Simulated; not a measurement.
Values are calculated unless marked as measured or tabulated.
Problem. Coherent X-ray form factor from a spherical all-electron density. Code: a radial shooting solver on a logarithmic mesh with Libxc functionals. Model: Dirac Kohn-Sham, PBE, spin-unpolarised, spherical densities, finite nucleus; Fermi nuclear charge, rms radius of each element as measured or else 0.836 A^(1/3) + 0.57 fm.

sin(theta)/lambda (1/angstrom),f0 (electrons)
0.05,89.064
0.1,86.450
0.15,82.651
0.2,78.256
0.25,73.764
0.3,69.493
0.4,62.055
0.5,55.963
0.6,50.803
0.8,42.393
1,35.953
1.25,29.745
1.5,24.814
2,18.030

The species is in the configuration that NIST lists as its ground one. Which atom or ion scatters so?

Solution. The neptunium ion Np3+, [Rn] 5f4. Extrapolating in s^2 from the first two rows gives f0(0) = 89.9, near the electron count 90; among species with that count, the fall with angle is slower the higher Z, and the table is that of Z = 93; from so few rows the species is fixed only to a neighbour or two.

Timing: the run behind this needed 0.26 s (wall time) on one thread (processor not recorded).
